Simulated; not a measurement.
CH3BNSi, SMILES `N#C[B-][SiH3]` (excited singlet) (charge -1, multiplicity 1). This singlet is an excited state, 0.49 eV above the relaxed triplet at the level B3LYP/aug-cc-pVTZ // PBE0-D3(BJ)/def2-TZVPD.

Cartesian coordinates (Å):
```xyz
7

N      3.0943    -0.0645     0.1469
C      1.9857    -0.3101     0.4423
B      0.6136    -0.7075     0.9066
Si    -0.9923     0.1164     0.0909
H     -1.8715    -0.9618    -0.4795
H     -1.8272     0.7583     1.1640
H     -1.0025     1.1692    -1.0101
```
Charge -1, spin multiplicity 1.

The restricted HF start is unstable towards unrestricted orbitals.

Task: Give the natural occupations of the active orbitals, the CASSCF energy and the corrected energy for frozen-core fic-MRCISD+Q@CASSCF(6e,6o)/aug-cc-pVTZ // PBE0-D3(BJ)/def2-TZVPD.

Result: 
```
Quantity                                             Result
-----------------------  ----------------------------------
natural occupations      1.98, 1.95, 1.94, 0.06, 0.05, 0.02
CASSCF energy                                  -407.7787 Ha
corrected energy                               -408.2866 Ha
weight of the reference                               0.863
```
